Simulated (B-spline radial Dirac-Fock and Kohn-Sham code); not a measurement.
**Binding energies of Am⁵⁷⁺**

System: americium as Am⁵⁷⁺ in the configuration [Kr] 4d2; nuclear rms radius 5.9048 fm (A = 243).

Model: Dirac-Fock energy differences between relaxed states, corrected for Breit and QED terms. Program: a radial B-spline solver. The model has no electron correlation. Energies are counted from the vacuum level.

All terms are in eV, carry their sign (relaxation lowers the binding energy) and add up to the binding energy; ⟨r⟩ is the mean radius of the orbital in the initial state.

| subshell | −ε (Koopmans) | relaxation | Gaunt | retardation | self-energy | vacuum polarisation | binding energy | ⟨r⟩ (bohr) |
| --- | --- | --- | --- | --- | --- | --- | --- | --- |
| K (1s) | 129122.2 | -68.70 | -599.33 | 58.83 | -389.43 | 101.90 | 128225.5 | 0.013 |
| L1 (2s) | 27200.1 | -27.33 | -75.88 | 6.14 | -65.22 | 16.53 | 27054.4 | 0.054 |
| L2 (2p1/2) | 26349.0 | -32.94 | -124.98 | 11.47 | -6.79 | 2.18 | 26197.9 | 0.043 |
| L3 (2p3/2) | 21843.3 | -26.75 | -78.47 | 18.74 | -6.08 | -0.48 | 21750.2 | 0.054 |
| M1 (3s) | 9287.0 | -6.73 | -16.89 | 1.50 | -15.77 | 4.00 | 9253.1 | 0.138 |
| M2 (3p1/2) | 8909.2 | -7.78 | -26.95 | 2.15 | -2.08 | 0.59 | ? | 0.130 |
| M3 (3p3/2) | 7818.3 | -6.06 | -16.84 | 4.17 | -1.74 | -0.15 | 7797.7 | 0.147 |
| M4 (3d3/2) | 7240.2 | -8.17 | -12.39 | 1.22 | 0.93 | -0.17 | 7221.6 | 0.127 |
| M5 (3d5/2) | 7022.9 | -7.48 | -9.00 | 1.34 | 0.39 | -0.16 | 7008.0 | 0.132 |
| N1 (4s) | 4350.7 | -0.97 | -5.66 | 0.61 | -5.16 | 1.31 | 4340.8 | 0.279 |
| N2 (4p1/2) | 4170.4 | -1.12 | -8.70 | 0.78 | -0.67 | 0.20 | 4160.9 | 0.274 |
| N3 (4p3/2) | 3809.5 | -0.87 | -5.50 | 1.50 | -0.58 | -0.05 | 3804.0 | 0.300 |
| N4,5 (4d) | 3521.6 | -0.96 | -3.19 | 0.57 | 0.18 | -0.05 | 3518.1 | 0.294 |

Q: Which binding energy belongs in the row of M2 (3p1/2)?

A: 8875.1 eV, the sum of the terms in that row (to rounding).

For the deepest level, K (1s), the Breit terms make up -0.422 % of the binding energy, QED -0.224 % and orbital relaxation -0.054 %.

Going to the tabulated ground configuration of the next ion removes an electron from N4,5 (4d), computed at 3518.1 eV. NIST lists 3563 ± 6 eV as the ionisation energy of this species (theoretical), +44.87 eV from the computed value. Where a p, d or f shell is open in either ion the computed value averages over both j values and all terms, while the table refers to the lowest levels; that difference holds spin-orbit splitting (largest in heavy or highly charged ions), term energies where several electrons share open shells, and correlation, and it can reach 10 % or more.
